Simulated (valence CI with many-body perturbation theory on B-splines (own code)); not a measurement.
# Fm XXVIII: what each term of the Hamiltonian does

Computed by relativistic CI+MBPT: five valence electrons over a frozen Dirac-Fock core [Xe] 4f14, radial functions for each j: 7 s, 7 p, 8 d, 6 f, 4 g, 1 h, with the one-electron correlation potential Σ1 (screened to all orders), the two-electron term Σ2, the three-electron term Σ3, Breit, model QED; selected single and double excitations, second order for the rest (own B-spline code, finite nucleus).

No measured spectrum was set against this ion. As an estimate, large intervals hold to a few tenths of a per cent, small ones and those within an open d or f shell to about a per cent. Only levels of the ground parity were solved; by the run's estimate the other parity begins above the list, which can be wrong where configurations are misplaced.

Each rung adds one term. CI alone is the Dirac-Coulomb CI over the frozen core; QED comes last and gives the full result, which names the levels. Energies are above (5d3/2^4 5d5/2) J=5/2 on the same rung, in eV.

Levels are named by their leading jj configuration (3d3/2^4 stands for four electrons in 3d with j = 3/2), which in mixed levels can hold well under half, so a name can repeat and another be missing. Letters in brackets count levels of one name in rising energy.

| Level | CI alone | + Σ1 | + Σ2 | + Σ3 | + Breit | Full |
| --- | --- | --- | --- | --- | --- | --- |
| (5d3/2^3 5d5/2^2) J=5/2 [a] | 14.747 | 14.938 | 15.096 | 15.164 | 14.904 | 14.947 |
| (5d3/2^3 5d5/2^2) J=7/2 [a] | 18.068 | 18.259 | 18.233 | 18.224 | 17.961 | 18.003 |
| (5d3/2^3 5d5/2^2) J=3/2 [a] | 18.294 | 18.484 | 18.609 | 18.576 | 18.326 | 18.368 |
| (5d3/2^3 5d5/2^2) J=11/2 | 19.005 | 19.199 | 19.018 | 19.013 | 18.716 | 18.758 |
| (5d3/2^3 5d5/2^2) J=9/2 | 20.044 | 20.239 | 20.083 | 20.048 | 19.768 | 19.811 |
| (5d3/2^3 5d5/2^2) J=5/2 [b] | 20.738 | 20.936 | 20.902 | 20.847 | 20.570 | 20.614 |
| (5d3/2^3 5d5/2^2) J=1/2 | 21.455 | 21.658 | 21.717 | 21.640 | 21.372 | 21.417 |
| (5d3/2^3 5d5/2^2) J=7/2 [b] | 22.042 | 22.237 | 22.080 | 21.976 | 21.708 | 21.751 |
| (5d3/2^3 5d5/2^2) J=3/2 [b] | 26.009 | 26.216 | 26.345 | 26.190 | 25.925 | 25.971 |
| (5d3/2^2 5d5/2^3) J=5/2 [a] | 32.460 | 32.836 | 33.154 | 33.180 | 32.671 | 32.755 |
| (5d3/2^2 5d5/2^3) J=7/2 [a] | 34.930 | 35.314 | 35.438 | 35.427 | 34.894 | 34.980 |
| (5d3/2^2 5d5/2^3) J=11/2 | 35.623 | 36.009 | 35.962 | 35.964 | 35.403 | 35.489 |
| (5d3/2^2 5d5/2^3) J=9/2 [a] | 35.886 | 36.269 | 36.300 | 36.273 | 35.728 | 35.814 |
| (5d3/2^2 5d5/2^3) J=1/2 [a] | 36.470 | 36.855 | 37.056 | 36.997 | 36.481 | 36.567 |
| (5d3/2^2 5d5/2^3) J=13/2 | 37.431 | 37.819 | 37.635 | 37.613 | 37.026 | 37.112 |
| (5d3/2^2 5d5/2^3) J=3/2 [a] | 36.943 | 37.326 | 37.747 | 37.672 | 37.157 | 37.244 |
| (5d3/2^2 5d5/2^3) J=5/2 [b] | 37.433 | 37.818 | 37.957 | 37.878 | 37.349 | 37.435 |
| (5d3/2^2 5d5/2^3) J=9/2 [b] | 39.119 | 39.504 | 39.677 | 39.588 | 39.047 | 39.133 |
| (5d3/2^2 5d5/2^3) J=7/2 [b] | 39.759 | 40.148 | 40.132 | 40.014 | 39.465 | 39.552 |
| (5d3/2^2 5d5/2^3) J=5/2 [c] | 39.766 | 40.152 | 40.387 | 40.263 | 39.745 | 39.831 |
| (5d3/2^2 5d5/2^3) J=3/2 [b] | 40.215 | 40.596 | 40.636 | 40.431 | 39.908 | 39.993 |
| (5d3/2^2 5d5/2^3) J=1/2 [b] | 41.448 | 41.833 | 42.055 | 41.863 | 41.345 | 41.431 |
| (5d3/2^2 5d5/2^3) J=7/2 [c] | 41.832 | 42.221 | 42.361 | 42.198 | 41.658 | 41.745 |
| (5d3/2^2 5d5/2^3) J=9/2 [c] | 44.136 | 44.527 | 44.467 | 44.280 | 43.737 | 43.823 |
| (5d3/2^2 5d5/2^3) J=3/2 [c] | 47.539 | 47.928 | 47.863 | 47.571 | 47.058 | 47.144 |
| (5d3/2^2 5d5/2^3) J=5/2 [d] | 48.508 | 48.906 | 48.973 | 48.692 | 48.166 | 48.254 |
| (5d3/2 5d5/2^4) J=5/2 [a] | 52.885 | 53.453 | 54.060 | 53.970 | 53.194 | 53.322 |
| (5d3/2 5d5/2^4) J=7/2 [a] | 55.389 | 55.965 | 56.430 | 56.321 | 55.522 | 55.651 |
| (5d3/2 5d5/2^4) J=3/2 [a] | 55.878 | 56.451 | 57.030 | 56.898 | 56.121 | 56.251 |
| (5d3/2 5d5/2^4) J=11/2 | 56.379 | 56.958 | 57.242 | 57.150 | 56.322 | 56.452 |
| (5d3/2 5d5/2^4) J=9/2 | 57.880 | 58.456 | 58.716 | 58.559 | 57.751 | 57.880 |

(1) How does the ionisation energy move along the ladder, and which term matters most?

Answers

(1) CI alone 779.41, + Σ1 781.56, + Σ2 783.85, + Σ3 783.87, + Breit 783.59, + QED 783.63 eV. The largest step is Σ2, 2.29 eV, with Σ1 about as large (2.15). NIST lists 782 ± 4 eV (theoretical).

The run behind this needed 5.7 min of wall time on one thread of Arm Neoverse V1. The host was shared with other jobs, which can slow a run.
